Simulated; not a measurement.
Reactions of `O=C[SiH2]F`.

Calculated with an electronic-structure code (gas phase, PBE0-D4/def2-TZVP geometries, no zero-point term in ΔE). CCSD(T)/CBS adds triple-zeta CCSD(T) − MP2 to the extrapolated MP2 energy (def2 sets, frozen cores). This one scheme is used for every species. Functionals use def2-TZVPP. For Ga, Ge outer-core shells are correlated without core-valence functions, which leaves a few kJ/mol of doubt a bond. Scalar relativity is left out up to krypton. Each species was taken in one conformer, which may not be the lowest.

```json
{"reaction": "`O=C[SiH2]F` + `[OH][Zn][CH2]Cl` → `O=C[SiH2][Zn][OH]` + `FCCl`", "ωB97M-V (eV)": "1.51", "CCSD/CBS(def2) (eV)": "1.65", "PBE0-D4 (eV)": "1.37", "ωB97X-V (eV)": "1.49", "CCSD(T)/CBS(def2) (eV)": "1.63"}
{"reaction": "`O=C[SiH2]F` + `O=CO` → `O=COC=O` + `F[SiH3]`", "ωB97M-V (eV)": "0.01", "CCSD/CBS(def2) (eV)": "0.06", "PBE0-D4 (eV)": "0.01", "ωB97X-V (eV)": "-0.03", "CCSD(T)/CBS(def2) (eV)": "0.04"}
{"reaction": "`O=C[SiH2]F` + `[F][GeH2][O][SiH3]` → `O=C[SiH](F)[SiH3]` + `[OH][GeH2][F]`", "ωB97M-V (eV)": "1.06", "CCSD/CBS(def2) (eV)": "1.10", "PBE0-D4 (eV)": "0.84", "ωB97X-V (eV)": "1.01", "CCSD(T)/CBS(def2) (eV)": "1.06"}
{"reaction": "`O=C[SiH2]F` + `CN[SiH3]` → `CN([SiH3])[SiH2]F` + `C=O`", "ωB97M-V (eV)": "-1.04", "CCSD/CBS(def2) (eV)": "-1.06", "PBE0-D4 (eV)": "-1.00", "ωB97X-V (eV)": "-1.02", "CCSD(T)/CBS(def2) (eV)": "-1.07"}
{"reaction": "`O=C[SiH2]F` + `C=C[SiH2][AlH2]` → `O=C[SiH2][SiH2][AlH2]` + `C=CF`", "ωB97M-V (eV)": "1.83", "CCSD/CBS(def2) (eV)": "1.94", "PBE0-D4 (eV)": "1.59", "ωB97X-V (eV)": "1.77", "CCSD(T)/CBS(def2) (eV)": "1.90"}
{"reaction": "`O=C[SiH2]F` + `O[BH][GaH2]` → `O=C[SiH2]BO` + `[F][GaH2]`", "ωB97M-V (eV)": "0.04", "CCSD/CBS(def2) (eV)": "0.13", "PBE0-D4 (eV)": "-0.03", "ωB97X-V (eV)": "-0.01", "CCSD(T)/CBS(def2) (eV)": "0.08"}
```

Largest T1 diagnostic: 0.017, for `O=C[SiH2][Zn][OH]`.

Wall times of runs on species here (4 to 13 atoms): PBE0-D4/def2-TZVPP single point (19 runs), 0.35 to 7.5 s each; wB97X-V/def2-TZVPP single point (19 runs), 0.95 to 20 s each; PBE0-D4/def2-TZVP relaxation (18 runs), 2.8 s to 4.5 min each; PBE0-D4/def2-TZVP vibrational analysis (14 runs), 4 s to 3.4 min each. They ran on 2 to 4 threads of various AMD EPYC, Arm Neoverse and Intel Xeon processors (where recorded). Some hosts were shared with other jobs. The program was a development build.
